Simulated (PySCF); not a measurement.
C3H11NSi2.
InChI=1S/C3H11NSi2/c1-4-6-2-5-3-6/h4,6H,2-3,5H2,1H3

A linear-response calculation (PySCF, def2-SVPD basis, gas phase, vertical, core orbitals frozen in the response) gave these numbers; the functional is withheld.

Orbital energies (eV): HOMO-3 -10.01, HOMO-2 -9.68, HOMO-1 -9.05, HOMO -8.02, LUMO 1.11, LUMO+1 1.28, LUMO+2 1.42.

```csv
state,E (eV),f,"main configurations (H = HOMO, L = LUMO)"
S1,6.01,0.0015,"H→L+1 (42%), H→L (31%), H→L+2 (14%)"
S2,6.21,0.0018,"H→L (56%), H→L+1 (26%)"
S3,6.58,0.0030,"H→L+2 (36%), H→L+3 (34%), H→L+1 (9%)"
S4,6.92,0.013,"H→L+3 (29%), H→L+2 (18%), H-1→L (16%)"
S5,6.99,0.0099,"H-1→L (56%), H→L+5 (16%), H-1→L+1 (12%)"
S6,7.39,0.010,"H-1→L+2 (32%), H-1→L+3 (26%), H-1→L+1 (9%)"
```

Triplets (Tamm–Dancoff): T1 5.77 eV, H→L+1 (46%), H→L+2 (19%), H→L (15%); T2 6.04 eV, H→L (66%), H→L+1 (12%); T3 6.36 eV, H→L+3 (32%), H→L+2 (29%), H-1→L+2 (12%); T4 6.61 eV, H→L+3 (24%), H→L+1 (19%), H→L+2 (19%).

Vertical ionisation energy by ΔSCF with the same functional: 8.69 eV. Mean static polarisability: 95.2 au.

Question: Which of these was used?
A. HF
B. PBE
C. CAM-B3LYP
D. B3LYP

Answer: C. CAM-B3LYP is range-separated, 19% exact exchange at short range and 65% at long range (ω = 0.33 bohr⁻¹). In this run −ε(HOMO) = 8.02 eV differs from the ΔSCF value by -0.68 eV, and S1 differs from the orbital gap of 9.13 eV by -3.12 eV. The ratio −ε(HOMO)/IP is 0.92. Small neutral molecules mostly give 0.85 to 0.93 with CAM-B3LYP, 0.5 to 0.7 with PBE, 0.67 to 0.83 with B3LYP; with Hartree–Fock the ratio is 1 or more (Koopmans' value less the relaxation energy is the ΔSCF value). The other options: PBE, a GGA without exact exchange; HF, time-dependent Hartree–Fock, 100% exact exchange; B3LYP, a global hybrid with 20% exact exchange.

Computed, not measured: TDDFT CAM-B3LYP/def2-SVPD, vertical, gas phase, core orbitals frozen in the response (PySCF 2.14.0, density-fitted response routines). Isolated species at its PBE0-D3(BJ)/def2-SVP geometry (one conformer only).

On an x86-64 server with one thread, shared host, this took 1.8 min.

The values belong to the conformer `[CH3:1][NH:2][SiH:3]1[CH2:4][SiH2:5][CH2:6]1`: C1–N2–Si3–C4 -165°.
